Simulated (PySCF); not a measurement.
PySCF input file for C2H4F2Ge, SMILES [F][GeH]([CH]=C)[F], PBE/def2-TZVP. The structure is a stationary point at ωB97X-D3(BJ)/def2-SVP. Other conformers were not sampled.

```python
import numpy as np
from pyscf import gto, scf, dft, lo
from pyscf.data import radii
from pyscf.prop.polarizability import rks as pol

mol = gto.M(
    atom='''
    Ge    0.30252292   -0.31562696    0.24561677
    F     0.46093353    1.26904506    0.94063871
    F     1.54966944   -0.39145152   -0.95888729
    C    -1.42090763   -0.35017963   -0.58817636
    C    -2.18677356    0.74502710   -0.55226209
    H     0.66374061   -1.34148825    1.31657841
    H    -1.76913080   -1.25740793   -1.09505262
    H    -1.84831256    1.65882099   -0.05140094
    H    -3.17637045    0.77271128   -1.02299380
    ''',
    basis='def2-TZVP',
    charge=0,
    spin=0,
    max_memory=1600,
    verbose=4,
)
mf = dft.RKS(mol, xc='pbe').density_fit(auxbasis='def2-universal-jkfit')
mf.grids.level = 3
mf.conv_tol = 1e-10
mf.max_cycle = 100
mf.kernel()
mf.analyze()

# [left out here: the lines that compute and print the populations, bond orders, multipoles, ESP charges and polarizability]
```

It prints:

```
PySCF version 2.14.0

[INPUT] verbose = 4
[INPUT] num. atoms = 9
[INPUT] num. electrons = 66
[INPUT] charge = 0
[INPUT] spin (= nelec alpha-beta = 2S) = 0
[INPUT] symmetry False subgroup None
[INPUT] Mole.unit = angstrom
[INPUT] Symbol           X                Y                Z      unit          X                Y                Z       unit  Magmom
[INPUT]  1 Ge     0.302522920000  -0.315626960000   0.245616770000 AA    0.571685465204  -0.596448511929   0.464148426900 Bohr   0.0
[INPUT]  2 F      0.460933530000   1.269045060000   0.940638710000 AA    0.871038133329   2.398147603132   1.777549544064 Bohr   0.0
[INPUT]  3 F      1.549669440000  -0.391451520000  -0.958887290000 AA    2.928450825208  -0.739736163845  -1.812034362426 Bohr   0.0
[INPUT]  4 C     -1.420907630000  -0.350179630000  -0.588176360000 AA   -2.685126269005  -0.661743595102  -1.111492233344 Bohr   0.0
[INPUT]  5 C     -2.186773560000   0.745027100000  -0.552262090000 AA   -4.132403124840   1.407897174379  -1.043624099080 Bohr   0.0
[INPUT]  6 H      0.663740610000  -1.341488250000   1.316578410000 AA    1.254287970652  -2.535045391822   2.487972616415 Bohr   0.0
[INPUT]  7 H     -1.769130800000  -1.257407930000  -1.095052620000 AA   -3.343172690533  -2.376156614556  -2.069349543787 Bohr   0.0
[INPUT]  8 H     -1.848312560000   1.658820990000  -0.051400940000 AA   -3.492804530994   3.134717360780  -0.097133699145 Bohr   0.0
[INPUT]  9 H     -3.176370450000   0.772711280000  -1.022993800000 AA   -6.002470220661   1.460212692562  -1.933178109128 Bohr   0.0

nuclear repulsion = 385.468615436101
number of shells = 76
number of NR pGTOs = 316
number of NR cGTOs = 196
basis = def2-TZVP
ecp = {}


[settings echo left out]
init E= -2354.46537894782
  HOMO = -0.325205685145658  LUMO = -0.118199673869832  gap/eV = 5.63292
cycle= 1 E= -2354.65630531984  delta_E= -0.191  |g|= 1.29  |ddm|= 2.48
  HOMO = -0.175826081290923  LUMO = -0.0370268237389453  gap/eV = 3.77692
[...]
MO #141 energy= 3.09309807387134   occ= 0
MO #142 energy= 3.1526202409574    occ= 0
MO #143 energy= 3.18280330177082   occ= 0
MO #144 energy= 3.23623471559602   occ= 0
MO #145 energy= 3.24742247689775   occ= 0
MO #146 energy= 3.2567840772703    occ= 0
MO #147 energy= 3.28441643180834   occ= 0
MO #148 energy= 3.31984122433623   occ= 0
MO #149 energy= 3.33469059370993   occ= 0
MO #150 energy= 3.34119238657981   occ= 0
MO #151 energy= 3.39041077942942   occ= 0
MO #152 energy= 3.47672778558243   occ= 0
MO #153 energy= 3.52263229331783   occ= 0
MO #154 energy= 3.58725752626611   occ= 0
MO #155 energy= 3.60267297550556   occ= 0
MO #156 energy= 3.91110201104644   occ= 0
MO #157 energy= 3.93492207865939   occ= 0
MO #158 energy= 3.98427630072833   occ= 0
MO #159 energy= 4.03938284664046   occ= 0
MO #160 energy= 4.2236207054405    occ= 0
MO #161 energy= 4.24938990713256   occ= 0
MO #162 energy= 4.34021817611466   occ= 0
MO #163 energy= 4.41937228122146   occ= 0
MO #164 energy= 4.52725540148954   occ= 0
MO #165 energy= 4.64346205156181   occ= 0
MO #166 energy= 4.87426923128161   occ= 0
MO #167 energy= 4.91226712618436   occ= 0
MO #168 energy= 5.95937778876979   occ= 0
MO #169 energy= 6.73366320907851   occ= 0
MO #170 energy= 6.7408791651135    occ= 0
MO #171 energy= 6.74631541650709   occ= 0
MO #172 energy= 6.74709907574523   occ= 0
MO #173 energy= 6.74949348372848   occ= 0
MO #174 energy= 6.75227347278068   occ= 0
MO #175 energy= 6.75344952972676   occ= 0
MO #176 energy= 6.77411194444829   occ= 0
MO #177 energy= 6.79655616878673   occ= 0
MO #178 energy= 6.8024590242845    occ= 0
MO #179 energy= 6.80638308461094   occ= 0
MO #180 energy= 6.80992473828411   occ= 0
MO #181 energy= 6.83679021189626   occ= 0
MO #182 energy= 6.8503683999451    occ= 0
MO #183 energy= 8.12907912390741   occ= 0
MO #184 energy= 8.14082688879151   occ= 0
MO #185 energy= 8.16412868914533   occ= 0
MO #186 energy= 8.18178924319874   occ= 0
MO #187 energy= 8.36319210370725   occ= 0
MO #188 energy= 8.40059913953772   occ= 0
MO #189 energy= 8.41846906082844   occ= 0
MO #190 energy= 8.45535053011428   occ= 0
MO #191 energy= 8.71493134392733   occ= 0
MO #192 energy= 8.76617487085029   occ= 0
MO #193 energy= 21.6526260636149   occ= 0
MO #194 energy= 22.2302923581097   occ= 0
MO #195 energy= 56.4349431562873   occ= 0
MO #196 energy= 56.5600353060036   occ= 0
 ** Mulliken pop on meta-lowdin orthogonal AOs  **
 ** Mulliken pop  **
pop of  0 Ge 1s           1.99998
pop of  0 Ge 2s           1.99965
pop of  0 Ge 3s           1.99887
pop of  0 Ge 4s           1.05118
pop of  0 Ge 5s           0.00929
pop of  0 Ge 6s           0.00104
pop of  0 Ge 2px          1.99995
pop of  0 Ge 2py          1.99995
pop of  0 Ge 2pz          1.99995
pop of  0 Ge 3px          1.99976
pop of  0 Ge 3py          1.99977
pop of  0 Ge 3pz          1.99978
pop of  0 Ge 4px          0.58367
pop of  0 Ge 4py          0.51871
pop of  0 Ge 4pz          0.59782
pop of  0 Ge 5px          0.01376
pop of  0 Ge 5py          0.01435
pop of  0 Ge 5pz          0.01437
pop of  0 Ge 6px          0.00012
pop of  0 Ge 6py          0.00019
pop of  0 Ge 6pz          0.00019
pop of  0 Ge 3dxy         1.99919
pop of  0 Ge 3dyz         1.99904
pop of  0 Ge 3dz^2        1.99921
pop of  0 Ge 3dxz         1.99881
pop of  0 Ge 3dx2-y2      1.99890
pop of  0 Ge 4dxy         0.00493
pop of  0 Ge 4dyz         0.00680
pop of  0 Ge 4dz^2        0.00550
pop of  0 Ge 4dxz         0.00410
pop of  0 Ge 4dx2-y2      0.00502
pop of  0 Ge 5dxy         0.00246
pop of  0 Ge 5dyz         0.00200
pop of  0 Ge 5dz^2        0.00252
pop of  0 Ge 5dxz         0.00089
pop of  0 Ge 5dx2-y2      0.00106
pop of  0 Ge 6dxy         0.00069
pop of  0 Ge 6dyz         0.00051
pop of  0 Ge 6dz^2        0.00022
pop of  0 Ge 6dxz         0.00057
pop of  0 Ge 6dx2-y2      0.00054
pop of  0 Ge 4f-3         0.00054
pop of  0 Ge 4f-2         0.00104
pop of  0 Ge 4f-1         0.00093
pop of  0 Ge 4f+0         0.00038
pop of  0 Ge 4f+1         0.00075
pop of  0 Ge 4f+2         0.00141
pop of  0 Ge 4f+3         0.00095
pop of  1 F 1s            1.99995
pop of  1 F 2s            1.87549
pop of  1 F 3s            0.00222
pop of  1 F 4s            0.00044
pop of  1 F 5s            0.00003
pop of  1 F 2px           1.93036
pop of  1 F 2py           1.76061
pop of  1 F 2pz           1.90287
pop of  1 F 3px           0.00202
pop of  1 F 3py           0.00107
pop of  1 F 3pz           0.00182
pop of  1 F 4px           0.00009
pop of  1 F 4py           0.00037
pop of  1 F 4pz           0.00016
pop of  1 F 3dxy          0.00107
pop of  1 F 3dyz          0.00173
pop of  1 F 3dz^2         0.00070
pop of  1 F 3dxz          0.00023
pop of  1 F 3dx2-y2       0.00168
pop of  1 F 4dxy          0.00015
pop of  1 F 4dyz          0.00029
pop of  1 F 4dz^2         0.00011
pop of  1 F 4dxz          0.00004
pop of  1 F 4dx2-y2       0.00030
pop of  1 F 4f-3          0.00004
pop of  1 F 4f-2          0.00001
pop of  1 F 4f-1          0.00003
pop of  1 F 4f+0          0.00002
pop of  1 F 4f+1          0.00000
pop of  1 F 4f+2          0.00005
pop of  1 F 4f+3          0.00003
pop of  2 F 1s            1.99995
pop of  2 F 2s            1.87627
pop of  2 F 3s            0.00232
pop of  2 F 4s            0.00047
pop of  2 F 5s            0.00004
pop of  2 F 2px           1.82779
pop of  2 F 2py           1.92469
pop of  2 F 2pz           1.83620
pop of  2 F 3px           0.00151
pop of  2 F 3py           0.00176
pop of  2 F 3pz           0.00146
pop of  2 F 4px           0.00029
pop of  2 F 4py           0.00010
pop of  2 F 4pz           0.00029
pop of  2 F 3dxy          0.00068
pop of  2 F 3dyz          0.00061
pop of  2 F 3dz^2         0.00106
pop of  2 F 3dxz          0.00222
pop of  2 F 3dx2-y2       0.00091
pop of  2 F 4dxy          0.00010
pop of  2 F 4dyz          0.00009
pop of  2 F 4dz^2         0.00015
pop of  2 F 4dxz          0.00041
pop of  2 F 4dx2-y2       0.00016
pop of  2 F 4f-3          0.00001
pop of  2 F 4f-2          0.00003
pop of  2 F 4f-1          0.00001
pop of  2 F 4f+0          0.00002
pop of  2 F 4f+1          0.00005
pop of  2 F 4f+2          0.00005
pop of  2 F 4f+3          0.00001
pop of  3 C 1s            1.99985
pop of  3 C 2s            1.06247
pop of  3 C 3s            0.00336
pop of  3 C 4s            0.00145
pop of  3 C 5s            0.00015
pop of  3 C 2px           1.10953
pop of  3 C 2py           1.09427
pop of  3 C 2pz           1.04883
pop of  3 C 3px           0.00310
pop of  3 C 3py           0.00317
pop of  3 C 3pz           0.00242
pop of  3 C 4px           0.00090
pop of  3 C 4py           0.00079
pop of  3 C 4pz           0.00040
pop of  3 C 3dxy          0.00100
pop of  3 C 3dyz          0.00083
pop of  3 C 3dz^2         0.00109
pop of  3 C 3dxz          0.00143
pop of  3 C 3dx2-y2       0.00093
pop of  3 C 4dxy          0.00026
pop of  3 C 4dyz          0.00025
pop of  3 C 4dz^2         0.00009
pop of  3 C 4dxz          0.00029
pop of  3 C 4dx2-y2       0.00035
pop of  3 C 4f-3          0.00016
pop of  3 C 4f-2          0.00022
pop of  3 C 4f-1          0.00027
pop of  3 C 4f+0          0.00037
pop of  3 C 4f+1          0.00028
pop of  3 C 4f+2          0.00042
pop of  3 C 4f+3          0.00070
pop of  4 C 1s            1.99985
pop of  4 C 2s            1.03546
pop of  4 C 3s            0.00362
pop of  4 C 4s            0.00063
pop of  4 C 5s            0.00006
pop of  4 C 2px           1.07534
pop of  4 C 2py           1.07905
pop of  4 C 2pz           0.98258
pop of  4 C 3px           0.00377
pop of  4 C 3py           0.00478
pop of  4 C 3pz           0.00188
pop of  4 C 4px           0.00077
pop of  4 C 4py           0.00069
pop of  4 C 4pz           0.00043
pop of  4 C 3dxy          0.00165
pop of  4 C 3dyz          0.00087
pop of  4 C 3dz^2         0.00093
pop of  4 C 3dxz          0.00114
pop of  4 C 3dx2-y2       0.00082
pop of  4 C 4dxy          0.00006
pop of  4 C 4dyz          0.00014
pop of  4 C 4dz^2         0.00003
pop of  4 C 4dxz          0.00012
pop of  4 C 4dx2-y2       0.00039
pop of  4 C 4f-3          0.00016
pop of  4 C 4f-2          0.00016
pop of  4 C 4f-1          0.00021
pop of  4 C 4f+0          0.00037
pop of  4 C 4f+1          0.00019
pop of  4 C 4f+2          0.00048
pop of  4 C 4f+3          0.00069
pop of  5 H 1s            1.05577
pop of  5 H 2s            0.00537
pop of  5 H 3s            0.00095
pop of  5 H 2px           0.00036
pop of  5 H 2py           0.00132
pop of  5 H 2pz           0.00157
pop of  6 H 1s            0.85325
pop of  6 H 2s            0.00483
pop of  6 H 3s            0.00275
pop of  6 H 2px           0.00016
pop of  6 H 2py           0.00045
pop of  6 H 2pz           0.00029
pop of  7 H 1s            0.85297
pop of  7 H 2s            0.00558
pop of  7 H 3s            0.00305
pop of  7 H 2px           0.00017
pop of  7 H 2py           0.00057
pop of  7 H 2pz           0.00029
pop of  8 H 1s            0.85942
pop of  8 H 2s            0.00524
pop of  8 H 3s            0.00279
pop of  8 H 2px           0.00061
pop of  8 H 2py           0.00006
pop of  8 H 2pz           0.00026
 [note: PySCF takes these on meta-Lowdin orbitals]
 ** Mulliken atomic charges  **
charge of    0Ge =      1.15869
charge of    1F =     -0.48397
charge of    2F =     -0.47971
charge of    3C =     -0.33961
charge of    4C =     -0.19734
charge of    5H =     -0.06533
charge of    6H =      0.13827
charge of    7H =      0.13737
charge of    8H =      0.13162
Dipole moment(X, Y, Z, Debye): -2.62739, -1.41930,  0.18483
Mulliken charges [ 0.7381 -0.3383 -0.3353 -0.2559 -0.2184 -0.0026  0.1321  0.1505  0.1298] spin [0. 0. 0. 0. 0. 0. 0. 0. 0.]
lowdin charges [ 0.4078 -0.1134 -0.1151 -0.3483 -0.1835 -0.0507  0.1425  0.1339  0.1269] spin [0. 0. 0. 0. 0. 0. 0. 0. 0.]
meta_lowdin charges [ 1.1587 -0.484  -0.4797 -0.3396 -0.1973 -0.0653  0.1383  0.1374  0.1316] spin [0. 0. 0. 0. 0. 0. 0. 0. 0.]
IAO charges [ 1.2863 -0.505  -0.5001 -0.4251 -0.2536 -0.0984  0.1681  0.166   0.1618] spin [0. 0. 0. 0. 0. 0. 0. 0. 0.]
bond order Ge1-F2: Mayer 1.001, Wiberg (Lowdin) 1.494
bond order Ge1-F3: Mayer 1.016, Wiberg (Lowdin) 1.518
bond order Ge1-C4: Mayer 0.903, Wiberg (Lowdin) 1.102
bond order Ge1-C5: Mayer 0.067, Wiberg (Lowdin) 0.274
bond order C4-C5: Mayer 1.924, Wiberg (Lowdin) 2.236
bond order Ge1-H6: Mayer 0.895, Wiberg (Lowdin) 0.912
bond order C4-H7: Mayer 0.929, Wiberg (Lowdin) 0.847
bond order C5-H7: Mayer 0.009, Wiberg (Lowdin) 0.115
bond order C4-H8: Mayer 0.011, Wiberg (Lowdin) 0.115
bond order C5-H8: Mayer 0.934, Wiberg (Lowdin) 0.880
bond order C4-H9: Mayer 0.009, Wiberg (Lowdin) 0.118
bond order C5-H9: Mayer 0.942, Wiberg (Lowdin) 0.886
dipole / D [-2.6274 -1.4193  0.1848] traceless quadrupole (Buckingham) / D A [[ 1.2868 -1.6386  4.8733]
 [-1.6386  1.0754 -2.096 ]
 [ 4.8733 -2.096  -2.3622]]
ESP charges [ 0.6459 -0.2828 -0.2834 -0.2681 -0.2835 -0.0452  0.1733  0.1776  0.1662]
Isotropic polarizability 51.222517086
Polarizability anisotropy 13.918870633
 [note: both in bohr^3. PySCF forms this anisotropy from the diagonal elements only, so it depends on the axes; the off-diagonal elements are large here (xy -9.42, xz 6.74, yz -0.60), and the true, rotation-invariant anisotropy is considerably larger]
```

The run converged.

Cost: very roughly 90 core-seconds.
